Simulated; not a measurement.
Al3+, 10 electrons, occupied as [Ne].

Calculated with a radial shooting solver on a logarithmic mesh with Libxc functionals: scalar-relativistic Kohn-Sham, LDA (Slater exchange, VWN5 correlation), spin-polarised, spherical densities, finite nucleus; Fermi nuclear charge, rms radius 3.061 fm.

Energy parts (eV):
part                      energy
total                  -6525.264
kinetic                 6531.551
electron-nucleus      -15283.423
Hartree                 2682.697
exchange-correlation    -456.090

Orbitals (lengths in bohr, moments of r in powers of bohr; r(max) is where P^2 peaks; r(90%) holds 90 % of the orbital's charge):
orbital  occ.  eigenvalue (eV)   r(max)    <r^2>  r(90%)
1s          2        -1539.898  0.07862  0.01959   0.216
2s          2        -142.0203   0.4973   0.4684   0.989
2p          6        -104.2326   0.4263   0.4520    1.01

The highest occupied level is 2p at -104.23 eV. The electron density at the nucleus is 1485 e/bohr^3 (large components only). The density falls to 0.001 e/bohr^3 at r = 1.98 bohr. For comparison, the ionisation energy in NIST's Atomic Spectra Database is 119.99 eV (measured). In exact Kohn-Sham theory the highest level is minus the ionisation energy, but local and semilocal functionals leave it too shallow, through self-interaction and a potential that decays too fast; potentials with the right tail come closer.

Timing: the calculation behind this took 0.07 s on one thread (processor not recorded).
